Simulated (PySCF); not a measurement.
Geometry:
| atom | x (Å) | y (Å) | z (Å) |
| --- | --- | --- | --- |
| W1 | -0.256 | 0.014 | -0.407 |
| C2 | -1.130 | 0.725 | 1.606 |
| C3 | 0.244 | 1.116 | 1.635 |
| C4 | 1.023 | -0.069 | 1.647 |
| C5 | 0.163 | -1.193 | 1.602 |
| C6 | -1.179 | -0.706 | 1.583 |
| H7 | -1.986 | 1.396 | 1.653 |
| H8 | 0.624 | 2.135 | 1.675 |
| H9 | 2.111 | -0.106 | 1.618 |
| H10 | 0.471 | -2.237 | 1.612 |
| H11 | -2.080 | -1.317 | 1.609 |
| N12 | 1.691 | 0.003 | -1.155 |
| C13 | 2.716 | -0.005 | -1.758 |
| S14 | 4.114 | -0.018 | -2.525 |
| C15 | -0.291 | 1.652 | -1.585 |
| O16 | -0.305 | 2.615 | -2.202 |
| C17 | -2.152 | 0.045 | -1.082 |
| O18 | -3.226 | 0.061 | -1.489 |
| C19 | -0.326 | -1.579 | -1.645 |
| O20 | -0.363 | -2.520 | -2.294 |

Geometry: PBE0-D3(BJ)/def2-SVP; GIAO shifts from PySCF 2.14, gas phase, scalar relativity only through the core potential, averaged over equivalent atoms.

At PBE0/pcSseg-1 (def2-TZVP on W) (310 basis functions):
```
           atoms  δ (ppm)
             C17    265.0
         C15/C19    240.0
             C13    170.2
  C2/C3/C4/C5/C6     99.4
H7/H8/H9/H10/H11     5.40
             N12     79.2
             S14   -162.4
             O18    548.3
         O16/O20    485.8
```

δ = σ(ref) − σ, references computed at the same level: $^{13}$C (σref 184.41) and $^{1}$H (σref 31.27) against TMS; $^{15}$N (σref 265.67) against NH3; CS2 for $^{33}$S (σref 495.66); H2O for $^{17}$O (σref 334.56).

Question: What do these become at KT2/pcSseg-1 (def2-TZVP on W)?

Answer: 
| atoms | δ at KT2/pcSseg-1 (def2-TZVP on W) | change |
| --- | --- | --- |
| C17 | 243.7 | -21.3 |
| C15/C19 | 216.8 | -23.2 |
| C13 | 154.5 | -15.7 |
| C2/C3/C4/C5/C6 | 93.0 | -6.4 |
| H7/H8/H9/H10/H11 | 5.31 | -0.09 |
| N12 | 67.8 | -11.4 |
| S14 | -95.0 | +67.4 |
| O18 | 522.7 | -25.6 |
| O16/O20 | 458.1 | -27.7 |

Referencing at the same level of theory: $^{13}$C (σref 183.22), $^{1}$H (σref 31.18) vs TMS; $^{15}$N (σref 264.30) against NH3; CS2 for $^{33}$S (σref 518.69); $^{17}$O (σref 330.66) vs H2O.

The largest change is at S14 (sulfur bonded to C). Cost: 310 basis functions. The order of the carbon signals is the same at both levels.

W is described by an effective core potential, so it has no shielding of its own here; spin–orbit effects on the atoms bonded to it, which can be large, are absent, and the values of these neighbours are rough. The averaged C atoms aren't alike in the static structure (σ from 55 to 96 ppm); the average presumes fast exchange among these sites. Unscaled 17O shifts of doubly bonded oxygen tend to come out too high, by tens of ppm or more. Experimental scales use liquid or dissolved standards, which lie at an offset from isolated NH3 (liquid NH3: subtract about 20 ppm) and H2O (liquid H2O: subtract about 36 ppm).

Wall time of the runs with 20 atoms in the input: KT2/pcSseg-1 W:def2-TZVP NMR shielding, 60 s; PBE0/pcSseg-1 W:def2-TZVP NMR shielding, 66 s. They ran on 2 threads of Intel Xeon 6975P-C. Each time covers all that its run computed. The hosts were shared with other jobs.
